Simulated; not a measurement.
Results of a calculation; reference values are marked as such.
All-electron atom: Th XVII in [Xe] 4f14 5d6.

Level of theory: Dirac Kohn-Sham, BLYP, spin-unpolarised, spherical densities, finite nucleus; open shells fill j = l - 1/2 first; Fermi nuclear charge, rms radius 5.7848 fm (a radial shooting solver on a logarithmic mesh with Libxc functionals).

Energy parts (Ry):
| part | energy |
|---|---|
| total | -52886.7323 |
| kinetic | 63984.2735 |
| electron-nucleus | -134146.1275 |
| Hartree | 18174.6913 |
| exchange-correlation | -899.5696 |

Orbitals (lengths in bohr, moments of r in powers of bohr):
[
 {"orbital": "1s1/2", "occ.": "2", "eigenvalue (Ry)": "-8082.815", "<r>": "0.01411", "small-component weight": "1.21e-01"},
 {"orbital": "2s1/2", "occ.": "2", "eigenvalue (Ry)": "-1515.111", "<r>": "0.05847", "small-component weight": "2.84e-02"},
 {"orbital": "2p1/2", "occ.": "2", "eigenvalue (Ry)": "-1462.148", "<r>": "0.04745", "small-component weight": "2.85e-02"},
 {"orbital": "2p3/2", "occ.": "4", "eigenvalue (Ry)": "-1209.762", "<r>": "0.05741", "small-component weight": "2.43e-02"},
 {"orbital": "3s1/2", "occ.": "2", "eigenvalue (Ry)": "-395.6902", "<r>": "0.1521", "small-component weight": "9.71e-03"},
 {"orbital": "3p1/2", "occ.": "2", "eigenvalue (Ry)": "-371.3275", "<r>": "0.1430", "small-component weight": "9.68e-03"},
 {"orbital": "3p3/2", "occ.": "4", "eigenvalue (Ry)": "-313.4914", "<r>": "0.1609", "small-component weight": "8.44e-03"},
 {"orbital": "3d3/2", "occ.": "4", "eigenvalue (Ry)": "-274.0918", "<r>": "0.1389", "small-component weight": "8.34e-03"},
 {"orbital": "3d5/2", "occ.": "6", "eigenvalue (Ry)": "-262.2139", "<r>": "0.1443", "small-component weight": "8.02e-03"},
 {"orbital": "4s1/2", "occ.": "2", "eigenvalue (Ry)": "-115.2015", "<r>": "0.3312", "small-component weight": "3.50e-03"},
 {"orbital": "4p1/2", "occ.": "2", "eigenvalue (Ry)": "-104.2369", "<r>": "0.3297", "small-component weight": "3.40e-03"},
 {"orbital": "4p3/2", "occ.": "4", "eigenvalue (Ry)": "-89.27303", "<r>": "0.3655", "small-component weight": "2.93e-03"},
 {"orbital": "4d3/2", "occ.": "4", "eigenvalue (Ry)": "-71.57437", "<r>": "0.3630", "small-component weight": "2.73e-03"},
 {"orbital": "4d5/2", "occ.": "6", "eigenvalue (Ry)": "-68.79674", "<r>": "0.3738", "small-component weight": "2.61e-03"},
 {"orbital": "4f5/2", "occ.": "6", "eigenvalue (Ry)": "-45.57385", "<r>": "0.3645", "small-component weight": "2.27e-03"},
 {"orbital": "4f7/2", "occ.": "8", "eigenvalue (Ry)": "-44.86016", "<r>": "0.3698", "small-component weight": "2.23e-03"},
 {"orbital": "5s1/2", "occ.": "2", "eigenvalue (Ry)": "-40.89825", "<r>": "0.6828", "small-component weight": "1.15e-03"},
 {"orbital": "5p1/2", "occ.": "2", "eigenvalue (Ry)": "-36.59936", "<r>": "0.7072", "small-component weight": "1.07e-03"},
 {"orbital": "5p3/2", "occ.": "4", "eigenvalue (Ry)": "-32.87400", "<r>": "0.7743", "small-component weight": "9.32e-04"},
 {"orbital": "5d3/2", "occ.": "4", "eigenvalue (Ry)": "-26.32396", "<r>": "0.8419", "small-component weight": "7.84e-04"},
 {"orbital": "5d5/2", "occ.": "2", "eigenvalue (Ry)": "-25.70793", "<r>": "0.8618", "small-component weight": "7.56e-04"}
]

The highest occupied level is 5d5/2 at -349.77 eV. For comparison, the ionisation energy in NIST's Atomic Spectra Database is 362 eV (theoretical). In exact Kohn-Sham theory the highest level is minus the ionisation energy, but local and semilocal functionals leave it too shallow, through self-interaction and a potential that decays too fast; potentials with the right tail come closer.

Beside tabulated values, note that spin-unpolarised runs miss the spin-polarisation part of the exchange energy of open shells.

Time and hardware: the calculation behind this needed 0.17 s of wall time on one thread (processor not recorded).
